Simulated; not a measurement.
`[CH3][Hf]([F])([F])[Br]` + `[CH3][AlH][SH]` → `[CH3][Hf]([CH3])([F])[F]` + `[SH][AlH][Br]` at 500 K and 1 bar (redistribution).

Isolated molecules relaxed with PBE0-D4/def2-TZVP; ΔE leaves out vibrations. CBS: MP2 limit from def2 TZ/QZ plus the TZ coupled-cluster correction, frozen cores. This one scheme is used for every species. Elements past krypton have def2 core potentials. For Br, Hf outer-core shells are correlated without core-valence functions, which leaves a few kJ/mol of doubt a bond. Scalar relativity is left out up to krypton. Each species was taken in one conformer, which may not be the lowest.

```
                   species  CCSD(T)/CBS energy (Eh)  H − E (kJ/mol)  S (J/(mol·K))
 `[CH3][Hf]([F])([F])[Br]`              -2860.91024           152.0          462.4
          `[CH3][AlH][SH]`               -680.89694           174.5          371.2
`[CH3][Hf]([CH3])([F])[F]`               -327.37146           246.4          488.9
           `[SH][AlH][Br]`              -3214.41891            78.2          356.7
```

H − E and S are ideal-gas, rigid-rotor, harmonic terms from PBE0-D4/def2-TZVP, for one conformer and one mirror image of each species. 1 Eh = 2625.50 kJ/mol, R = 8.31446 J/(mol·K).

Question: By hand: ΔE, ΔH, ΔS and ΔG.

Answer: ΔE = (-327.37146) + (-3214.41891) − (-2860.91024) − (-680.89694) = 0.01681 Eh = 44.1 kJ/mol. Δ(H − E) = 246.4 + 78.2 − 152.0 − 174.5 = -1.9, so ΔH = 42.2 kJ/mol. ΔS = 488.9 + 356.7 − 462.4 − 371.2 = 12.0 J/(mol·K). ΔG = 42.2 − 500 × (12.0)/1000 = 36.2 kJ/mol.

Question: By hand: the equilibrium constant, and the temperature at which ΔG would vanish if ΔH and ΔS stayed fixed.

Answer: log₁₀ K = −ΔG/(RT ln 10) = -3.8. ΔG = 0 at ΔH/ΔS = 3517 K, far beyond where these terms or the molecules hold.

The number of gas molecules stays the same, so ΔS is small and ΔH decides. A doubt of 5 kJ/mol in ΔE shifts log₁₀ K by 0.5 here. Other conformers and mirror images would add mixing entropy, several J/(mol·K) or more a flexible species. Modes under 60 cm⁻¹, often nearly free rotors, make the harmonic entropy too high. These are equilibria of isolated gas molecules and say nothing of rates. Largest T1 diagnostic: 0.015 (customary marks: 0.02 for closed shells, 0.045 for open ones).

Wall-clock times of runs on species here (5 to 11 atoms): PBE0-D4/def2-TZVP relaxation (4 runs), 25 to 98 s each; PBE0-D4/def2-TZVP vibrational analysis (4 runs), 40 s to 2.4 min each. They ran on 2 to 4 threads of AMD EPYC 7B13 or Arm Neoverse V2 (where recorded). Some hosts were shared, so the times are rough. The program was a development build.
